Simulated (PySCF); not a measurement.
# Highest orbital energy against ionisation energy along the halogens

Calculated with PySCF 2.14, no spin-orbit coupling. Each cell gives −ε(HOMO) / ΔSCF in eV; NIST values include spin-orbit coupling, (s) semi-empirical, (t) theoretical.

```
                                                                                   species              UHF              LDA              PBE             PBE0           r2SCAN  NIST (lowest levels)
  F⁺ (aug-cc-pCVTZ-DK with one added diffuse shell each of s, p, d, f type, spin-free X2C)  35.631 / 33.368  26.172 / 35.251  26.452 / 35.415  29.027 / 35.241  27.039 / 35.102                34.971
 Cl⁺ (aug-cc-pCVTZ-DK with one added diffuse shell each of s, p, d, f type, spin-free X2C)  23.636 / 22.573  18.329 / 23.960  18.361 / 23.841  19.940 / 23.832  18.715 / 23.798                23.814
I⁺ (aug-cc-pwCVTZ-DK3 with one added diffuse shell each of s, p, d, f type, spin-free X2C)  18.400 / 17.675  14.725 / 19.052  14.566 / 18.738  15.774 / 18.753  14.853 / 18.753                19.131
  At⁺ (aug-cc-pwCVTZ-DK3 with one added diffuse shell each of s, d, f type, spin-free X2C)  17.326 / 16.658  13.983 / 18.094  13.775 / 17.745  14.909 / 17.746  14.019 / 17.686      17.88 ± 0.02 (s)
```

Question: How far is −ε(HOMO) from ΔSCF on average for each method, and why?

Answer: UHF 1.18 eV; LDA -5.79 eV; PBE -5.65 eV; PBE0 -3.98 eV; r2SCAN -5.18 eV. Hartree-Fock orbital energies lack relaxation and so exceed the ΔSCF value; semilocal functionals have convex E(N) from self-interaction, so their HOMO lies far too high; exact exchange moves hybrids part of the way back.

Cost: 4 of the runs behind this (PySCF) took 2.1 to 7.6 s of wall time each, on one thread of Intel Xeon 6975P-C. The hosts were shared, so the times are rough. Work shared with other runs, such as the integrals, isn't counted.
